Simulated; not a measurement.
Values are calculated unless marked as measured or tabulated.
Species: Pa27+. Configuration: [Kr] 4d10 4f14 5s2 5p2 (the NIST ground configuration). Code: a radial shooting solver on a logarithmic mesh with Libxc functionals. Model: Dirac Kohn-Sham, PBE, spin-unpolarised, spherical densities, point nucleus; open shells are shared between the two j in proportion to 2j + 1.

Normalised radial functions P(r) = r R(r) (large component), r in bohr:

```
   r/bohr * 4f5/2, o 5s1/2 (the largest magnitude, 1.77, reaches the edge; | marks zero, & curves that meet)
 0.002048                             *   o
 0.002666                             *   o
 0.003472                             *   o
 0.004521                             *    o
 0.005886                             *    o
 0.007665                             *   o
 0.009901                             *  o
  0.01289                             * o
  0.01679                            o*
  0.02186                         o   *
  0.02846                       o     *
  0.03706                      o      |*
  0.04826                       o     |*
  0.06234                            o| *
  0.08118                             |    *o
   0.1057                             |        *o
   0.1376                             |      o      *
   0.1792                          o  |                    *
   0.2334                o            |                         *
   0.3039                 o           |                          *
   0.3925                             |  o                   *
   0.5111                             |               *  o
   0.6656                             |       *              o
   0.8667                             |  *           o
    1.128                             |*   o
    1.469                             *o
    1.913                             &
```

4f5/2: eigenvalue -1033.5 eV, 0 radial nodes, <r> = 0.348 bohr, 90 % of the charge inside 0.535 bohr. 5s1/2: eigenvalue -919.38 eV, 4 radial nodes at r = 0.0157, 0.0645, 0.167, 0.376 bohr, <r> = 0.633 bohr, 90 % of the charge inside 0.883 bohr.

Run time: the calculation behind this took 0.16 s of wall time on one thread (processor not recorded).
